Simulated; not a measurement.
Reactions of C3H4F2Ge, SMILES `C#[C][Ge]([CH3])([F])[F]`.

Program: an electronic-structure code. Geometries: PBE0-D4/def2-TZVP. ΔE: electronic, gas phase. CCSD(T)/CBS is the MP2 limit (def2-TZVPP, def2-QZVPP) plus CCSD(T) − MP2 in def2-TZVPP, frozen cores. This one scheme is used for every species. Functionals use def2-TZVPP. No spin–orbit coupling; open shells (•) take unrestricted orbitals. For Ge outer-core shells are correlated without core-valence functions, which leaves a few kJ/mol of doubt a bond. Scalar relativity is left out up to krypton. Each species was taken in one conformer, which may not be the lowest.

| reaction | revPBE-D4 (kJ/mol) | CCSD(T)/CBS(def2) (kJ/mol) |
| --- | --- | --- |
| `C#[C][Ge]([CH3])([F])[F]` + `[OH][AlH][OH]` → `[CH3][Ge]([OH])([F])[F]` + `C#[C][AlH][OH]` | 37 | 41 |
| `C#[C][Ge]([CH3])([F])[F]` + H–F → `C#[C][Ge]([F])([F])[F]` + CH₄ | -55 | -52 |
| `C#[C][Ge]([CH3])([F])[F]` + H–F → `[CH3][Ge]([F])([F])[F]` + `C#C` | -50 | -50 |
| `C#[C][Ge]([CH3])([F])[F]` + `B1CBO1` → `C#[C][GeH]([CH3])[F]` + `FB1CBO1` | -71 | -73 |
| `C#[C][Ge]([CH3])([F])[F]` → `FC1=C[C]1(F)[GeH3]` | 374 | 439 |
| `C#[C][Ge]([CH3])([F])[F]` → `[CH3]`• + `C#[C][Ge]([F])[F]`• | 349 | 393 |
| `C#[C][Ge]([CH3])([F])[F]` + `CC=N` → `C#C/N=C\C` + `[CH3][GeH]([F])[F]` | 33 | 64 |
| `C#[C][Ge]([CH3])([F])[F]` + H₂O → `[CH3][Ge]([OH])([F])[F]` + `C#C` | -29 | -31 |
| `C#[C][Ge]([CH3])([F])[F]` → `C#CF` + `[CH3][Ge][F]` | 303 | 347 |
| `C#[C][Ge]([CH3])([F])[F]` + NH₃ → `[CH3][Ge]([NH2])([F])[F]` + `C#C` | -3 | -7 |

Largest T1 diagnostic: 0.015, for `C#[C][Ge]([F])[F]`•.

Wall-clock times of runs on species here (2 to 10 atoms): revPBE-D4/def2-TZVPP single point (23 runs), 0.15 to 2.7 s each; PBE0-D4/def2-TZVPP single point (23 runs), 0.15 to 6.5 s each; PBE0-D4/def2-TZVP relaxation (23 runs), 0.76 to 55 s each; PBE0-D4/def2-TZVP vibrational analysis (23 runs), 0.8 s to 3.3 min each. They ran on 2 to 4 threads of various AMD EPYC, Arm Neoverse and Intel Xeon processors (where recorded). Some hosts were shared, so the times are rough. The program was a development build.
